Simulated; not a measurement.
Born–Oppenheimer molecular dynamics of H5NO2Si2 (10 atoms, charge 0, multiplicity 1). It starts from a relaxed structure.

Theory: RKS B3LYP-D4/STO-3G.

```json
{
  "ensemble": "NVE (velocity Verlet)",
  "time step": "0.5 fs",
  "steps asked": "400",
  "starting velocities drawn for": "500 K",
  "masses": "H 2.014 u",
  "seed": "989968"
}
```

Frames 1 fs apart, positions in Å.

Velocities at 145.0 fs (Å/ps):

```
O -8.66 -1.25 -3.85
Si 3.69 -1.43 2.77
O 1.54 4.16 1.06
N 1.45 -1.65 -2.50
Si -1.11 1.05 -0.18
H 5.45 -4.36 -14.04
H -7.78 6.72 -11.31
H -2.70 -13.95 5.52
H 2.01 13.52 1.66
H 13.54 -8.43 21.72
```

```xyz
10
Properties=species:S:1:pos:R:3 time_fs=145.0 energy_less_start_eV=0.210 T=298
O -1.317 -0.951 -1.320
Si 0.245 -1.046 -0.619
O 0.041 -2.427 0.450
N 0.439 0.271 0.502
Si -0.178 1.896 0.806
H -1.284 -0.073 -1.815
H 0.595 -3.168 0.047
H 1.270 0.183 1.147
H 0.947 2.915 0.611
H -1.027 2.220 -0.334
10
Properties=species:S:1:pos:R:3 time_fs=146.0 energy_less_start_eV=0.221 T=287
O -1.325 -0.953 -1.324
Si 0.249 -1.048 -0.616
O 0.042 -2.422 0.451
N 0.440 0.270 0.500
Si -0.179 1.897 0.806
H -1.279 -0.075 -1.830
H 0.588 -3.163 0.035
H 1.268 0.167 1.151
H 0.948 2.926 0.614
H -1.014 2.211 -0.312
10
Properties=species:S:1:pos:R:3 time_fs=147.0 energy_less_start_eV=0.235 T=274
O -1.334 -0.954 -1.327
Si 0.253 -1.050 -0.613
O 0.044 -2.417 0.452
N 0.442 0.270 0.498
Si -0.179 1.898 0.806
H -1.275 -0.076 -1.847
H 0.583 -3.160 0.022
H 1.264 0.149 1.154
H 0.944 2.931 0.617
H -1.003 2.202 -0.294
10
Properties=species:S:1:pos:R:3 time_fs=148.0 energy_less_start_eV=0.245 T=264
O -1.342 -0.956 -1.331
Si 0.256 -1.052 -0.610
O 0.045 -2.412 0.452
N 0.444 0.272 0.497
Si -0.179 1.900 0.806
H -1.272 -0.075 -1.865
H 0.579 -3.159 0.007
H 1.260 0.130 1.155
H 0.936 2.930 0.623
H -0.997 2.194 -0.282
10
Properties=species:S:1:pos:R:3 time_fs=149.0 energy_less_start_eV=0.245 T=264
O -1.350 -0.957 -1.333
Si 0.260 -1.055 -0.608
O 0.046 -2.406 0.453
N 0.446 0.275 0.497
Si -0.179 1.901 0.806
H -1.270 -0.076 -1.883
H 0.574 -3.160 -0.007
H 1.255 0.108 1.154
H 0.925 2.925 0.629
H -0.996 2.187 -0.276
10
Properties=species:S:1:pos:R:3 time_fs=150.0 energy_less_start_eV=0.230 T=278
O -1.357 -0.958 -1.336
Si 0.262 -1.058 -0.605
O 0.048 -2.401 0.453
N 0.448 0.278 0.498
Si -0.178 1.903 0.807
H -1.268 -0.079 -1.900
H 0.569 -3.160 -0.020
H 1.250 0.086 1.152
H 0.911 2.914 0.636
H -1.000 2.181 -0.278
10
Properties=species:S:1:pos:R:3 time_fs=151.0 energy_less_start_eV=0.210 T=298
O -1.363 -0.958 -1.339
Si 0.265 -1.061 -0.603
O 0.050 -2.396 0.454
N 0.450 0.283 0.498
Si -0.176 1.904 0.808
H -1.268 -0.085 -1.915
H 0.561 -3.159 -0.032
H 1.245 0.064 1.150
H 0.895 2.901 0.645
H -1.010 2.177 -0.288
10
Properties=species:S:1:pos:R:3 time_fs=152.0 energy_less_start_eV=0.199 T=308
O -1.368 -0.957 -1.342
Si 0.267 -1.065 -0.601
O 0.052 -2.391 0.454
N 0.453 0.288 0.500
Si -0.174 1.905 0.809
H -1.269 -0.095 -1.928
H 0.552 -3.156 -0.041
H 1.241 0.041 1.147
H 0.880 2.886 0.654
H -1.025 2.174 -0.303
10
Properties=species:S:1:pos:R:3 time_fs=153.0 energy_less_start_eV=0.212 T=295
O -1.373 -0.957 -1.345
Si 0.268 -1.067 -0.600
O 0.055 -2.387 0.454
N 0.455 0.294 0.501
Si -0.172 1.905 0.811
H -1.270 -0.108 -1.939
H 0.540 -3.152 -0.047
H 1.237 0.020 1.145
H 0.867 2.872 0.663
H -1.042 2.171 -0.322
10
Properties=species:S:1:pos:R:3 time_fs=154.0 energy_less_start_eV=0.252 T=257
O -1.376 -0.956 -1.347
Si 0.269 -1.070 -0.599
O 0.057 -2.384 0.454
N 0.457 0.300 0.503
Si -0.171 1.906 0.812
H -1.272 -0.123 -1.948
H 0.527 -3.146 -0.052
H 1.234 -0.001 1.144
H 0.858 2.860 0.672
H -1.058 2.168 -0.341
10
Properties=species:S:1:pos:R:3 time_fs=155.0 energy_less_start_eV=0.306 T=205
O -1.379 -0.955 -1.349
Si 0.269 -1.072 -0.599
O 0.060 -2.381 0.454
N 0.460 0.307 0.505
Si -0.170 1.906 0.814
H -1.275 -0.139 -1.958
H 0.512 -3.141 -0.054
H 1.231 -0.018 1.144
H 0.854 2.851 0.680
H -1.074 2.164 -0.359
10
Properties=species:S:1:pos:R:3 time_fs=156.0 energy_less_start_eV=0.353 T=160
O -1.380 -0.954 -1.350
Si 0.269 -1.074 -0.599
O 0.063 -2.378 0.454
N 0.462 0.313 0.507
Si -0.169 1.905 0.815
H -1.277 -0.153 -1.968
H 0.496 -3.138 -0.056
H 1.229 -0.034 1.145
H 0.858 2.848 0.689
H -1.086 2.160 -0.374
```

Of the whole run (200 fs, mean temperature of the second half 265 K): The conserved energy stayed within 0.16 meV per atom of its start (net change 0.11 meV per atom), so the integration is sound. The temperature averaged 0.53 of the 500 K drawn at the start: a run that starts near a minimum puts about half its kinetic energy into the potential. A run of 0.2 ps of so small a system gives no equilibrium averages. Limits of this set-up: minimal basis.

Run time: 13 min on 1 thread of Arm Neoverse V2, on a shared host, peak memory 0.1 GiB.
